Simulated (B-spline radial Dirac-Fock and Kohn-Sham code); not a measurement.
# Binding energies of Mt¹⁷⁺ at several levels of theory

System: the Mt¹⁷⁺ ion, configuration [Rn] 5f6 (tabulated as the ground configuration, which this calculation does not bear out).

The density-functional columns are spherical, spin-unpolarised Dirac-Kohn-Sham results without Breit or QED terms: −ε is minus the orbital energy of the initial state and ΔSCF the difference of two total energies. The reference in the last column comes from Dirac-Fock (average of configuration) total-energy differences with a finite nucleus, the Breit interaction including its frequency dependence, and self-energy and vacuum-polarisation corrections. All numbers are from a radial atomic solver, in eV; a selection of levels is shown. The Kohn-Sham columns are given as differences from the reference. For the 1s level of heavy atoms much of the gap between ΔSCF and the reference is the Breit and QED part, -1366.0 eV here; for other levels the error of the functional can be larger.

```tsv
level	LDA −ε − DF	LDA ΔSCF − DF	Dirac-Fock
1s	+332.6	+1394.6	177705.4
2s	-181.3	+36.1	36181.3
2p1/2	-59.0	+234.1	35114.1
2p3/2	-169.7	+27.6	25940.7
3s	-148.2	-76.9	9999.8
3p1/2	-111.2	-33.1	9501.2
3p3/2	-122.1	-59.6	7281.6
3d3/2	-94.6	-19.8	6524.4
3d5/2	-100.4	-30.1	6135.6
4s	-95.6	-60.9	3132.8
4p1/2	-80.7	-45.4	2894.1
4p3/2	-79.3	-48.6	2262.2
4d3/2	-62.1	-30.5	1893.8
4d5/2	-61.7	-31.3	1788.4
4f5/2	-38.0	-5.2	1303.7
4f7/2	-38.8	-6.5	1273.8
5s	-43.7	-23.6	1079.9
5p1/2	-35.4	-15.6	972.2
5p3/2	-37.7	-19.9	791.1
5d3/2	-23.0	-5.9	628.8
5d5/2	-23.1	-6.4	601.2
5f	-13.3	+2.1	410.5
6s	-15.9	-3.6	448.8
6p1/2	-9.2	+2.7	402.0
6p3/2	-8.4	+2.2	347.4
```
